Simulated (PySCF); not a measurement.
Choosing a molecule for a target property.

Each SMILES stands for a single optimised conformer of the isolated species, non-relativistic unless stated. Electronic properties by PySCF.

The conformers computed, where there is a choice (atom-mapped SMILES and torsion angles):
- `[CH3:1][O:2][C:3](=[O:4])[GeH3:5]`: C1–O2–C3–O4 0°
- `[CH3:1][CH2:2][SiH2:3][PH2:4]`: C1–C2–Si3–P4 -57°, H–P4–Si3–C2 -171°, H–P4–Si3–C2 -77°
- `[CH3:1][CH:2]([CH3:3])[C:4]1=[CH:5][C:6](=[O:7])[CH2:8][CH2:9]1`: C1–C2–C4–C5 -12°
- `[F:1][C:2]([F:3])([F:4])[c:5]1[cH:6][cH:7][s:8][cH:9]1`: F1–C2–C5–C6 54°
- `[CH3:1][C:2]([CH3:3])([CH3:4])[c:5]1[cH:6][cH:7][o:8][cH:9]1`: C1–C2–C5–C6 60°
- `[BH2:1][O:2][C@H:3]([CH3:4])[CH2:5][F:6]`: B1–O2–C3–C4 -115°, O2–C3–C5–F6 -179°
- `[CH3:1][C:2]([CH3:3])([CH3:4])[c:5]1[cH:6][cH:7][cH:8][o:9]1`: C1–C2–C5–C6 120°

The conformers of `[SiH3]C[C@H]1CBCCC1` aren't listed.

(1) Wanted: static isotropic polarisability above 100 au (CAM-B3LYP/def2-SVPD) and lowest singlet excitation below 6.6 eV (TDDFT CAM-B3LYP/def2-SVPD), at PBE0-D3(BJ)/def2-SVP geometries. Which candidate meets both?
A. `C([SiH3])[C@H]1CBCCC1`
B. `CO[C](=O)[GeH3]`
C. `CC[SiH2]P`
D. `CC(C)C1=CC(=O)CC1`
E. `C1C[O][GeH2][O]1`

(2) Wanted: smallest rotational constant below 0.82 GHz (PBE0-D3(BJ)/def2-SVP) and lowest triplet excitation (Tamm–Dancoff) below 6 eV (TDA CAM-B3LYP/def2-SVPD), at PBE0-D3(BJ)/def2-SVP geometries. Which candidate meets both?
A. `CC(C)C1=CC(=O)CC1`
B. `FC(F)(F)c1ccsc1`
C. `CC[SiH2]P`
D. `CC(C)(C)c1cocc1`
E. `C1C[O][GeH2][O]1`

(3) Wanted: electronic spatial extent ⟨r²⟩ about the centre of nuclear charge below 1000 bohr² (CAM-B3LYP/def2-SVPD) and HOMO energy below -8.7 eV (CAM-B3LYP/def2-SVPD), at PBE0-D3(BJ)/def2-SVP geometries. Which candidate meets both?
A. `CC(C)C1=CC(=O)CC1`
B. `CC[SiH2]P`
C. `FC(F)(F)c1ccsc1`
D. `CC(C)(C)c1ccco1`
E. `CC(C)(C)c1ccoc1`
F. `BO[C@H](C)CF`

Answers

(1) A. Computed values:
```csv
species,static isotropic polarisability,lowest singlet excitation
C1C[O][GeH2][O]1,57.6 au,6.69 eV
CO[C](=O)[GeH3],64.6 au,5.27 eV
CC[SiH2]P,81.5 au,6.46 eV
CC(C)C1=CC(=O)CC1,97.1 au,4.09 eV
C([SiH3])[C@H]1CBCCC1,110.3 au,5.79 eV
```

(2) B. Computed values:
```
          species  smallest rotational constant  lowest triplet excitation (Tamm–Dancoff)
  FC(F)(F)c1ccsc1                     0.795 GHz                                   3.84 eV
CC(C)C1=CC(=O)CC1                     0.845 GHz                                   3.64 eV
  CC(C)(C)c1cocc1                     1.052 GHz                                   4.08 eV
        CC[SiH2]P                     1.910 GHz                                   5.63 eV
 C1C[O][GeH2][O]1                     2.321 GHz                                   6.31 eV
```

(3) F. Computed values:
```csv
species,electronic spatial extent ⟨r²⟩ about the centre of nuclear charge,HOMO energy
BO[C@H](C)CF,671 bohr²,-10.28 eV
CC[SiH2]P,691 bohr²,-8.61 eV
CC(C)(C)c1ccco1,1218 bohr²,-7.62 eV
CC(C)(C)c1ccoc1,1251 bohr²,-7.82 eV
FC(F)(F)c1ccsc1,1350 bohr²,-8.84 eV
CC(C)C1=CC(=O)CC1,1428 bohr²,-8.44 eV
```

Wall-clock times: PBE0-D3(BJ)/def2-SVP geometry optimisation (5 runs, 11 to 21 atoms), 31 s to 2.4 min each; TDDFT CAM-B3LYP/def2-SVPD (9 runs, 11 to 23 atoms), 27 s to 21 min each. They ran on one thread of various Arm Neoverse and Intel Xeon processors (where recorded). This isn't a like-for-like benchmark. Some hosts were shared, so the times are rough.
